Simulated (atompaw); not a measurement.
## californium (Cf): one change to a PAW (atompaw) potential, before and after

californium (Cf), PAW, made with atompaw 4.2.0.5 (PBE, scalar-relativistic). Core [Xe] 4f14 5d10, reference 5f10 6s2 6p6 6d0.5 7s1.5 7p0. Waves: 6s (bound); 7s (bound); 6p (bound); 7p (bound, empty); 6d (bound); 6d channel at 2.65 Ry; 5f (bound); 5f channel at 0.3 Ry. Local part: ultrasoft scheme with l = 4 at 0.5 Ry, radius 2.70 bohr. Core correction: smooth core density matched at 2.95 bohr. Augmentation charge: besselshape compensation charge, radius 2.30 bohr; PAW radius 3.00 bohr; waves and projectors: bloechl.

Change: waves 6s (bound): rc 1.80 bohr; 7s (bound): rc 1.75 bohr; 6p (bound): rc 2.00 bohr; 7p (bound): rc 2.40 bohr; 6d (bound): rc 3.00 bohr; 6d channel at 2.65 Ry: rc 3.00 bohr; 5f (bound): rc 1.60 bohr; 5f channel at 0.3 Ry: rc 1.60 bohr; augmentation besselshape compensation charge, radius 2.30 bohr; PAW radius 3.00 bohr; waves and projectors: custom rrkj gramschmidtortho.

Cutoffs: the cutoffs (Ry, on a coarse ladder) from which the occupation-weighted sum of valence levels, in a spherical-Bessel basis at the reference potential, stays within 10 and 1 mRy of its value at 400 Ry; they do not see the model core or the augmentation charge, which bear on the density cutoff.

What does the change do?

The potential gets harder (30 Ry and 40 Ry → 80 Ry and 120 Ry); the range in which the p phases agree narrows (upper end at the end of the scan → 3.6); the range in which the d phases agree narrows (upper end at the end of the scan → 3.3); neither file shows a bound ghost.

```csv
quantity,base,changed
"cutoff, loose",30 Ry,80 Ry
"cutoff, tight",40 Ry,120 Ry
loose cutoff by channel (10 mRy a level),"s 12 Ry, p 15 Ry, d 8 Ry, f 21 Ry","s 15 Ry, p 15 Ry, d 8 Ry, f 50 Ry"
bound ghosts,none,none
s: phases at 3.01 bohr within 0.05 rad from the reference energy up to (Ry; the scan ends near 5),3.1,3.0
p: phases at 3.01 bohr within 0.05 rad from the reference energy up to (Ry; the scan ends near 5),to the end of the scan,3.6
d: phases at 3.01 bohr within 0.05 rad from the reference energy up to (Ry; the scan ends near 5),to the end of the scan,3.3
f: phases at 3.01 bohr within 0.05 rad from the reference energy up to (Ry; the scan ends near 5),1.6,4.8
lowest overlap eigenvalue by channel,"s 0.46, p 0.60, d 0.80, f 0.93","s 0.35, p 0.19, d 0.87, f 0.98"
```

 The cutoffs see the waves, projectors and local potential, not the compensation charge or the core.

Of two timed runs behind this, the shorter took 92 s of wall time and the longer 95 s, on one thread (processor not recorded).
